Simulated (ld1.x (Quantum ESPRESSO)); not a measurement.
## Tb: PAW pseudisation with PBEsol, scalar-relativistic reference atom.

```
Element                 : terbium (Tb)
Generator               : ld1.x (Quantum ESPRESSO) 7.5
Type                    : PAW
Functional              : PBEsol
Relativity              : scalar-relativistic
Frozen core             : [Kr]
Valence charge          : 29
Reference configuration : 4d10 4f9 5s2 5p6 5d0 6s1.75 6p0 (charge +0.25)
Partial waves           : 5s (bound): rcut 1.70, rcutus 2.15 bohr; 6s (bound): rcut 1.70, rcutus 2.15 bohr; 5p (bound): rcut 2.05, rcutus 2.25 bohr; 6p (bound, empty): rcut 2.05, rcutus 2.25 bohr; 4d (bound): rcut 1.20, rcutus 1.30 bohr; 5d (bound, empty): rcut 1.20, rcutus 1.30 bohr; 4f (bound): rcut 0.55, rcutus 0.65 bohr; 4f channel at 2.95 Ry: rcut 0.55, rcutus 0.65 bohr
Local potential         : all-electron potential smoothed inside 1.80 bohr (lloc = -1)
Core correction         : Bessel-smoothed model core inside 0.40 bohr
Augmentation charge     : PSQ, inside the norm-conserving radii
```

(1) Does this generation succeed?

Answers

(1) No. ld1.x (Quantum ESPRESSO) 7.5 stopped with "find_q: too many iterations": no Bessel wave vectors were found for the pseudised augmentation function at its matching radius.

Cost: the calculation behind this lasted 0.71 s of wall time on one thread (processor not recorded).
